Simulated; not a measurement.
The numbers below are computed, except where a source is named.
Pa, configuration [Rn] 5f2.5 6d1 7s1.5 (fractional occupations, a model configuration). Code: a radial shooting solver on a logarithmic mesh with Libxc functionals. Model: Dirac Kohn-Sham, PBE, spin-unpolarised, spherical densities, point nucleus; open shells are shared between the two j in proportion to 2j + 1.

Unscreened Slater integrals over Kohn-Sham orbitals (hartree). Large and small components are both included.

| integral | value |
|---|---|
| F0(5f7/2,5f7/2) | 0.52622 |
| F2(5f7/2,5f7/2) | 0.24549 |
| F4(5f7/2,5f7/2) | 0.15568 |
| F6(5f7/2,5f7/2) | 0.11274 |
| F0(5f7/2,5f5/2) | 0.54029 |
| F2(5f7/2,5f5/2) | 0.25341 |
| F4(5f7/2,5f5/2) | 0.16100 |
| G2(5f7/2,5f5/2) | 0.25314 |
| G4(5f7/2,5f5/2) | 0.16088 |
| G6(5f7/2,5f5/2) | 0.11660 |
| F0(5f7/2,6d5/2) | 0.31049 |
| F2(5f7/2,6d5/2) | 0.10342 |
| F4(5f7/2,6d5/2) | 0.056777 |
| G1(5f7/2,6d5/2) | 0.083860 |
| G3(5f7/2,6d5/2) | 0.054784 |
| G5(5f7/2,6d5/2) | 0.039206 |
| F0(5f7/2,6d3/2) | 0.32867 |
| F2(5f7/2,6d3/2) | 0.11511 |
| G3(5f7/2,6d3/2) | 0.063024 |
| G5(5f7/2,6d3/2) | 0.045092 |
| F0(5f5/2,5f5/2) | 0.55510 |
| F2(5f5/2,5f5/2) | 0.26204 |
| F4(5f5/2,5f5/2) | 0.16685 |
| F0(5f5/2,6d5/2) | 0.31416 |
| F2(5f5/2,6d5/2) | 0.10139 |
| F4(5f5/2,6d5/2) | 0.054877 |
| G1(5f5/2,6d5/2) | 0.077149 |
| G3(5f5/2,6d5/2) | 0.051401 |
| G5(5f5/2,6d5/2) | 0.037039 |
| F0(5f5/2,6d3/2) | 0.33290 |
| F2(5f5/2,6d3/2) | 0.11333 |
| G1(5f5/2,6d3/2) | 0.089897 |
| G3(5f5/2,6d3/2) | 0.059648 |
| F0(6d5/2,6d5/2) | 0.24832 |
| F2(6d5/2,6d5/2) | 0.12345 |
| F4(6d5/2,6d5/2) | 0.079501 |
| F0(6d5/2,6d3/2) | 0.25717 |
| F2(6d5/2,6d3/2) | 0.12801 |
| G2(6d5/2,6d3/2) | 0.12769 |
| G4(6d5/2,6d3/2) | 0.082421 |
| F0(6d3/2,6d3/2) | 0.26699 |
| F2(6d3/2,6d3/2) | 0.13378 |

The calculation behind this needed 0.42 s of wall time on one thread (processor not recorded).
